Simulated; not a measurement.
Species: Nd VI. Configuration: [Kr] 4d10 4f(5/2: 2, 7/2: 0) 5s2 5p(1/2: 2, 3/2: 3). Method: Dirac Kohn-Sham, PBE, spin-unpolarised, spherical densities, finite nucleus; Fermi nuclear charge, rms radius 4.9123 fm; computed with a radial shooting solver on a logarithmic mesh with Libxc functionals.

Normalised radial functions P(r) = r R(r) (large component), r in bohr:

r,4f7/2
0.001097,0.0000
0.001663,0.0000
0.002521,0.0000
0.003791,0.0000
0.005747,0.0000
0.008711,0.0000
0.0131,0.0001
0.01986,0.0002
0.0301,0.0011
0.04527,0.0046
0.06862,0.0181
0.104,0.0621
0.1564,0.1774
0.2371,0.4208
0.3595,0.7708
0.5406,1.0391
0.8195,1.0000
1.242,0.6748
1.868,0.3038
2.832,0.0716
4.293,0.0062

4f7/2 (empty): eigenvalue -64.800 eV, 0 radial nodes, <r> = 0.885 bohr, 90 % of the charge inside 1.46 bohr.

The run behind this took 0.13 s on one thread (processor not recorded).
